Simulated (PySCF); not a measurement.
Order these species by their calculated properties.

Species are written as SMILES; each is one conformer at its optimised geometry, gas phase, non-relativistic unless stated. Electronic properties by PySCF.

The conformers computed, where there is a choice (atom-mapped SMILES and torsion angles):
- `[CH2:1][S:2][C:3](=[CH2:4])[C:5]([F:6])([F:7])[F:8]`: C1–S2–C3–C4 -13°, S2–C3–C5–F6 174°
- `[CH3:1][O:2][CH2:3][C:4]([CH3:5])[CH3:6]`: C1–O2–C3–C4 180°, O2–C3–C4–C5 81°
- `[CH2:1][C@H:2]([CH3:3])[CH2:4][CH2:5][OH:6]`: C1–C2–C4–C5 -63°, C2–C4–C5–O6 180°, H–O6–C5–C4 -59°
- `[CH2:1][NH:2][CH2:3][CH2:4][CH2:5][F:6]`: C1–N2–C3–C4 72°, N2–C3–C4–C5 -178°, C3–C4–C5–F6 -178°
- `[CH:1]#[C:2][CH2:3][S+:4][CH2:5][CH:6]=[O:7]`: C2–C3–S4–C5 44°, C3–S4–C5–C6 60°, S4–C5–C6–O7 -23°
- `[CH2:1]=[N:2][C@@H:3]1[C:4]=[CH:5][C@@H:6]([C:7]#[N:8])[O:9]1`: C1–N2–C3–C4 117°
- `[OH:1][CH2:2][C-:3]1[CH:4][CH:5]=[CH:6][S:7]1`: O1–C2–C3–C4 -79°, H–O1–C2–C3 -33°

(1) Rank by smallest rotational constant, highest first (GFN2-xTB).
A. `COC[C](C)C` [radical]
B. `[CH2][C@H](C)CCO` [radical]
C. `[CH2]SC(=C)C(F)(F)F` [radical]
D. `[CH2]NCCCF` [radical]

(2) Rank by isotropic g value, highest first (unrestricted B3LYP/pcH-1, mean-field spin–orbit at GFN2-xTB geometries).
A. `OC[C-]1[CH]C=CS1` [radical]
B. `O(C[C](C)C)C` [radical]
C. `[CH2]SC(=C)C(F)(F)F` [radical]
D. `[CH2]NCCCF` [radical]
E. `C=N[C@@H]1[C]=C[C@@H](C#N)O1` [radical]
F. `C#CC[S+]CC=O` [radical]

Results:

(1) A (1.703 GHz), B (1.548 GHz), D (1.291 GHz), C (1.043 GHz).

(2) F (2.01584), A (2.00445), C (2.00422), D (2.00284), B (2.00259), E (2.00212).

Time and hardware: 7 timed runs behind this (inputs of 12 to 17 atoms) needed 38 s to 2 min of wall time each (median 58 s), on one thread of various Arm Neoverse processors. The hosts were shared, so the times are rough.
